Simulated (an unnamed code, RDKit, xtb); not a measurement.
Molecule: CHF, charge 0, multiplicity 1. SMILES: [CH]F

Atoms: C1, F2, H3. Bonds: C1-F2, C1-H3.

Optimised bond lengths (Å) and angles (degrees) at several levels: MMFF94 with RDKit; GFN1-xTB with xtb; GFN2-xTB with xtb; PBE/def2-TZVP with the unnamed code; r2SCAN/def2-TZVP with the unnamed code; PBE0/def2-TZVP with the unnamed code; wB97X-V/def2-TZVP with the unnamed code.

| coordinate | MMFF94 | GFN1-xTB | GFN2-xTB | PBE/def2-TZVP | r2SCAN/def2-TZVP | PBE0/def2-TZVP | wB97X-V/def2-TZVP |
|---|---|---|---|---|---|---|---|
| C1-F2 | 1.343 | 1.290 | 1.299 | 1.320 | 1.310 | 1.301 | 1.308 |
| C1-H3 | 1.065 | 1.115 | 1.115 | 1.140 | 1.130 | 1.126 | 1.124 |
| F2-C1-H3 | 180.0 | 105.0 | 105.9 | 101.7 | 101.9 | 102.3 | 102.2 |

CHF is a singlet carbene and is bent. MMFF94 has no atom type for a carbene carbon, so its linear structure comes from using the force field outside its domain.
